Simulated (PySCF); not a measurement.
Al2(mu-F)2(H)4 (Al2F2H4), SMILES [F][AlH2].[F][AlH2] (of the two monomers; the molecule is their bridged dimer), neutral, multiplicity 1.

Geometry optimised at ωB97X-D3(BJ)/def2-SVP. The isomer is the one that the SMILES or the coordinates give; other isomers of the formula were not compared.

All values below come from HF/def2-TZVP run with PySCF.

Symmetry labels are those of the subgroup D2h that the program uses (full group D2h).

Computed valence orbital energies around the gap with their symmetry:
| orbital | symmetry | energy (eV) |
|---|---|---|
| HOMO−7 | B3g | -20.02 |
| HOMO−6 | B3u | -19.55 |
| HOMO−5 | B1g | -18.76 |
| HOMO−4 | B2u | -18.36 |
| HOMO−3 | Ag | -14.44 |
| HOMO−2 | B1u | -13.86 |
| HOMO−1 | B2g | -12.05 |
| HOMO | B3u | -11.94 |
| LUMO | B2u | 1.97 |
| LUMO+1 | B3g | 2.80 |
| LUMO+2 | Ag | 2.91 |
| LUMO+3 | B1u | 3.21 |
